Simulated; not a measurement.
Reactions of C$_{2}$H$_{6}$BFOSi (`BC(=C)O[SiH2]F`).

Isolated molecules relaxed with PBE0-D4/def2-TZVP; ΔE leaves out vibrations. CCSD(T)/CBS is the MP2 limit (def2-TZVPP, def2-QZVPP) plus CCSD(T) − MP2 in def2-TZVPP, frozen cores. This one scheme is used for every species. DFT in def2-TZVPP. def2 core potentials past Kr. For Ge, Te outer-core shells are correlated without core-valence functions, which leaves a few kJ/mol of doubt a bond. Scalar relativity is left out up to krypton. Each species was taken in one conformer, which may not be the lowest.

```json
{"reaction": "`BC(=C)O[SiH2]F` + `NC[TeH]` → `BNC[TeH]` + `C=CO[SiH2]F`", "PBE-D4 (kJ/mol)": "-139", "ωB97X-V (kJ/mol)": "-138", "CCSD(T)/CBS(def2) (kJ/mol)": "-138"}
{"reaction": "`BC(=C)O[SiH2]F` + `BB` → `BB[SiH2]F` + `BC(=C)O`", "PBE-D4 (kJ/mol)": "76", "ωB97X-V (kJ/mol)": "101", "CCSD(T)/CBS(def2) (kJ/mol)": "104"}
{"reaction": "`BC(=C)O[SiH2]F` + `[OH][GeH3]` → `F[SiH2][O][GeH3]` + `BC(=C)O`", "PBE-D4 (kJ/mol)": "-32", "ωB97X-V (kJ/mol)": "-33", "CCSD(T)/CBS(def2) (kJ/mol)": "-33"}
{"reaction": "`BC(=C)O[SiH2]F` + `N[SiH](O)F` → `O[SiH](F)N[SiH2]F` + `BC(=C)O`", "PBE-D4 (kJ/mol)": "17", "ωB97X-V (kJ/mol)": "23", "CCSD(T)/CBS(def2) (kJ/mol)": "23"}
```

Largest T1 diagnostic: 0.014, for `BB[SiH2]F`.

Wall-clock times of runs on species here: PBE0-D4/def2-TZVP vibrational analysis (7 runs), 11 s to 6.5 min each. They ran on 2 to 4 threads of various AMD EPYC, Arm Neoverse and Intel Xeon processors. Shared hosts; development build.
